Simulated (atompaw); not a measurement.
**Building the PAW (atompaw) potential for Ni (Z = 28) (PBE, scalar-relativistic).**

atompaw 4.2.0.5 input, output lines left out:

```
Ni 28
GGA-PBE scalarrelativistic loggrid 1500 logderivrange -9 5 351
4 4 3 0 0 0
4 0 0
4 1 0
3 2 8
0 0 0
c
c
c
v
c
v
v
v
2
1.75 1.60 1.30 1.75
y
-1.1
n
n
y
0.05
n
custom rrkj vanderbiltortho besselshape
bessel
1.75
1.75
0.95
1.75
1.65
1.75
```

All-electron outer shells of the reference configuration (PBE, scalar-relativistic, ld1.x):

| shell | level (eV) | outermost node (bohr) | outermost maximum (bohr) |
| --- | --- | --- | --- |
| 3s | -130.75 | 0.30 | 0.64 |
| 3p | -91.10 | 0.27 | 0.65 |
| 3d | -28.37 | – | 0.63 |
| 4s | -21.65 | 0.91 | 2.02 |
| 4p | -15.02 | 0.99 | 2.44 |

Does the generator finish with these settings?

Yes, a potential is produced.

Estimate the cutoffs (Ry, on a coarse ladder) from which the occupation-weighted sum of valence levels, in a spherical-Bessel basis at the reference potential, stays within 10 and 1 mRy of its value at 400 Ry.

90 Ry and 160 Ry.

Does the potential have ghost states?

Ghost state, extra bound levels that the all-electron valence spectrum of the same l lacks: s at -39.8 eV. A true bound ghost makes a file unfit for plane-wave use.

Is the overlap operator S = 1 + Σ q|β⟩⟨β| positive definite (Bessel basis up to 400 Ry)?

Yes: its lowest eigenvalue is 0.14 (d channel).

Which valence shell sets the plane-wave cutoff?

3p: its level needs 100 Ry to come within 1 mRy, against 40 Ry for 3d.

The atompaw run behind this needed 4.8 s of wall time on one thread (processor not recorded).
